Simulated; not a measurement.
Results at the PBE0-D4/def2-TZVP geometry: HOMO energy (B3LYP/def2-TZVPP) -6.52 eV; LUMO energy (ωB97M-V/def2-TZVPP) 1.11 eV; HOMO energy (PBE/def2-TZVPP) -5.48 eV.

Each molecule was computed in one conformer, which needn't be the lowest.

Question: Which molecule gave them?
A. `C=CC(Cl)Br`
B. `[CH3][GaH][NH]CF`
C. `C[NH][GaH][CH2]F`
D. `NCC(=O)[SeH]`

Answer: C. The others give `C=CC(Cl)Br`: -7.68, 1.08, -6.71; `NCC(=O)[SeH]`: -7.00, 1.50, -5.84; `[CH3][GaH][NH]CF`: -7.35, 0.93, -6.25.

B3LYP here is the variant with VWN-RPA as its local correlation; programs differ in this.

Wall-clock times of runs on species here: PBE0-D4/def2-TZVP vibrational analysis (2 runs), 97 s to 5.5 min each. They ran on 4 threads (processor not recorded). Development build of the program.
